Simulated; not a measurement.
# Four-centre ligand exchange

Start structure (Si$_{2}$H$_{6}$Cl$_{2}$O, singlet), relaxed at PBE0-D4/def2-TZVP:

```xyz
11
angstrom
Si -0.5144 -1.8351 -0.6959
H 0.8285 -2.2455 -0.2534
Cl -0.3472 -0.4602 -2.2045
Cl -1.4294 -3.5072 -1.4544
H -1.3875 -1.3007 0.3608
H 1.7671 0.2376 0.9228
O 0.8153 0.3313 0.8614
Si 0.2132 1.8615 0.6567
H 0.7819 2.5138 -0.5512
H -1.2503 1.6955 0.5182
H 0.5228 2.7091 1.8396
```

The step: SiH₂Cl₂ ([Cl][SiH2][Cl]) + SiH₄O ([OH][SiH3]) → Si₂H₄Cl₂O ([SiH3][O][SiH]([Cl])[Cl]) + H₂; bonds formed: Si1–O7, H2–H6; bonds broken: Si1–H2, H6–O7. Computed with an electronic-structure code (basis: def2-TZVPP and def2-QZVPP); correlated methods freeze the cores. Extrapolation: Hartree–Fock as exp(−7.88 √X), correlation as X^−2.97. Energies below are by CCSD(T) at an estimated basis limit (MP2 extrapolated from triple and quadruple zeta, plus CCSD(T) − MP2 in triple zeta).

**Question.** What are the electronic barrier and the energy of the step, from the start structure to the end structure? (To be estimated.)

**Answer.** Computed: Barrier 36.54 kcal/mol; step energy -23.79 kcal/mol (downhill); reverse barrier, their difference, 60.33 kcal/mol. Barrier and step energy count from the start structure, the reverse barrier from the end structure.

The saddle point: One imaginary mode of 1271i cm⁻¹.
| pair | start (Å) | saddle (Å) | end (Å) |
| --- | --- | --- | --- |
| Si1–O7 | 2.98 | 1.82 | 1.61 |
| H2–H6 | 2.90 | 1.12 | 0.75 |
| Si1–H2 | 1.47 | 1.66 | 3.69 |
| H6–O7 | 0.96 | 1.14 | 3.90 |

Zero-point energy (harmonic, PBE0-D4): ZPE is 37.72 kcal/mol at the start and 35.86 kcal/mol at the saddle, so the barrier goes from 36.54 to 34.68 kcal/mol.

The T1 diagnostic stays at or below 0.011.

Labels in which every atom is bracketed show which atoms are joined, not bond orders.

For scale, one of the runs: CCSD(T)/def2-TZVPP, 283 basis functions (an equivalent command: `dft run in.yaml --threads 8`). The run took 2.7 min on 8 CPU threads (shared host), with 7.5 GiB of host memory at its peak.
